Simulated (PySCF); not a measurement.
## Fr⁺ (francium, charge +1) across methods

[Rn], closed-shell 1S. Computed with PySCF 2.14 in aug-cc-pVDZ-X2C, with the spin-free X2C one-electron Hamiltonian (Gaussian nucleus).

```json
{"method": "LDA", "E (hartree)": "-24248.56", "mean ε 5d (eV)": "-63.198", "mean ε 6s (eV)": "-34.020", "mean ε 6p (eV)": "-17.867", "Σ⟨r²⟩ (bohr²)": "65.57", "⟨S²⟩": "0.000"}
{"method": "r2SCAN", "E (hartree)": "-24262.58", "mean ε 5d (eV)": "-64.140", "mean ε 6s (eV)": "-34.430", "mean ε 6p (eV)": "-18.028", "Σ⟨r²⟩ (bohr²)": "65.54", "⟨S²⟩": "0.000"}
{"method": "r2SCAN0", "E (hartree)": "-24262.27", "mean ε 5d (eV)": "-67.040", "mean ε 6s (eV)": "-36.584", "mean ε 6p (eV)": "-19.283", "Σ⟨r²⟩ (bohr²)": "65.52", "⟨S²⟩": "0.000"}
{"method": "UHF", "E (hartree)": "-24255.96877", "mean ε 5d (eV)": "-74.279", "mean ε 6s (eV)": "-41.802", "mean ε 6p (eV)": "-21.958", "Σ⟨r²⟩ (bohr²)": "65.73", "⟨S²⟩": "0.000"}
{"method": "TPSSh", "E (hartree)": "-24261.70", "mean ε 5d (eV)": "-64.429", "mean ε 6s (eV)": "-34.730", "mean ε 6p (eV)": "-18.281", "Σ⟨r²⟩ (bohr²)": "65.57", "⟨S²⟩": "0.000"}
{"method": "PBE", "E (hartree)": "-24262.82", "mean ε 5d (eV)": "-63.023", "mean ε 6s (eV)": "-33.699", "mean ε 6p (eV)": "-17.657", "Σ⟨r²⟩ (bohr²)": "65.62", "⟨S²⟩": "0.000"}
{"method": "MN15", "E (hartree)": "-24278.83", "mean ε 5d (eV)": "-66.105", "mean ε 6s (eV)": "-37.431", "mean ε 6p (eV)": "-19.824", "Σ⟨r²⟩ (bohr²)": "65.46", "⟨S²⟩": "0.000"}
{"method": "PBE0", "E (hartree)": "-24262.44", "mean ε 5d (eV)": "-66.262", "mean ε 6s (eV)": "-36.076", "mean ε 6p (eV)": "-19.046", "Σ⟨r²⟩ (bohr²)": "65.55", "⟨S²⟩": "0.000"}
```

Spin-orbit coupling, which splits the p, d and f shells strongly at this Z, is absent.
